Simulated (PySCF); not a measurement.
**Dipole polarisabilities along the noble gases, charge +1**

Calculated with PySCF 2.14 for the ground configurations, without spin-orbit coupling: coupled response for Hartree-Fock and DFT. Mean α in bohr³, C₆ of like pairs in atomic units.

```
                                                                                  species   α UHF  α PBE  α PBE0  C₆ UHF  C₆ PBE  C₆ PBE0
                                                  He⁺ 1s1 (def2-QZVPPD, non-relativistic)  0.2805    n/a     n/a  0.1014     n/a      n/a
                                         Ne⁺ [He] 2s2 2p5 (def2-QZVPPD, non-relativistic)   1.230  1.394   1.338   2.103   2.442    2.326
                                         Ar⁺ [Ne] 3s2 3p5 (def2-QZVPPD, non-relativistic)   6.783  7.068   6.935   30.42   31.96    31.22
                                    Kr⁺ [Ar] 3d10 4s2 4p5 (def2-QZVPPD, non-relativistic)   10.63  11.05   10.84   65.62   68.59    67.00
     Xe⁺ [Kr] 4d10 5s2 5p5 (def2-QZVPPD with the def2 core potential (28 electrons), ECP)   17.79  18.42   18.07   154.6   160.8    157.2
Rn⁺ [Xe] 4f14 5d10 6s2 6p5 (def2-QZVPPD with the def2 core potential (60 electrons), ECP)   21.60  22.58   22.08   219.7   230.9    225.1
```

The values depend on the diffuse functions of the basis.
